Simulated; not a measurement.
Consider the formal hydrolysis of a C–N bond: `NC#CC[SiH3]` + H₂O → `OC#CC[SiH3]` + NH₃.

Gas-phase electronic energies from the program, PBE0-D4/def2-TZVP geometries. CBS: MP2 limit from def2 TZ/QZ plus the TZ coupled-cluster correction, frozen cores. This one scheme is used for every species. One conformer a species, not always the lowest.

`NC#CC[SiH3]`:

Cartesian coordinates in Å:
```
N -1.476 2.020 -1.579
C -0.680 1.033 -1.127
C -0.009 0.107 -0.746
C 0.771 -0.992 -0.220
Si 0.541 -1.101 1.652
H -1.708 2.728 -0.898
H -1.197 2.423 -2.461
H 1.840 -0.868 -0.424
H 0.468 -1.950 -0.656
H -0.889 -1.333 1.976
H 1.349 -2.229 2.191
H 0.990 0.162 2.291
```

H₂O:

Cartesian coordinates in Å:
```
O -0.148 0.269 -0.240
H 0.719 0.267 0.172
H -0.571 -0.535 0.068
```

`OC#CC[SiH3]`:

```xyz
11

O     1.363   -1.512    2.486
C     0.889   -1.158    1.321
C     0.435   -0.778    0.277
C    -0.132   -0.263   -0.954
Si   -0.856    1.460   -0.673
H     1.753   -2.392    2.429
H     0.624   -0.195   -1.743
H    -0.928   -0.915   -1.329
H    -1.926    1.397    0.354
H     0.211    2.388   -0.219
H    -1.433    1.968   -1.948
```

NH₃:

```xyz
4

N    -0.088   -0.206   -0.171
H    -0.514    0.683   -0.403
H    -0.312   -0.399    0.797
H     0.915   -0.078   -0.224
```

```tsv
species	CCSD(T)/CBS(def2) energy (Eh)
`NC#CC[SiH3]`	-462.07392
H₂O	-76.37941
`OC#CC[SiH3]`	-481.92830
NH₃	-56.50880
```

Problem. Work out ΔE.

Solution. ΔE = (-481.92830) + (-56.50880) − (-462.07392) − (-76.37941) = 0.01623 Eh = +42.6 kJ/mol.

Largest T1 diagnostic among the species: 0.012.

From BLYP to BHLYP (50 % exact exchange), in def2-TZVPP and without D4, ΔE moves by +3.9 kJ/mol. At CCSD(T), def2-SVP lies −10.5 kJ/mol from the extrapolated value and def2-TZVPP −3.7 kJ/mol.

Wall-clock times of runs on species here (3 to 12 atoms): PBE0-D4/def2-TZVPP single point (4 runs), 0.2 to 2.5 s each; CCSD(T)/def2-SVP single point (4 runs), 0.15 to 3.9 s each; PBE0-D4/def2-TZVP relaxation (4 runs), 0.8 to 25 s each; CCSD(T)/def2-TZVPP single point (4 runs), 0.3 s to 1.7 min each; PBE0-D4/def2-TZVP vibrational analysis (4 runs), 0.8 s to 2.2 min each. They ran on 2 to 4 threads of AMD EPYC 7B13 or AMD EPYC 7R13 (where recorded). Some hosts were shared, so the times are rough. The program was a development build.
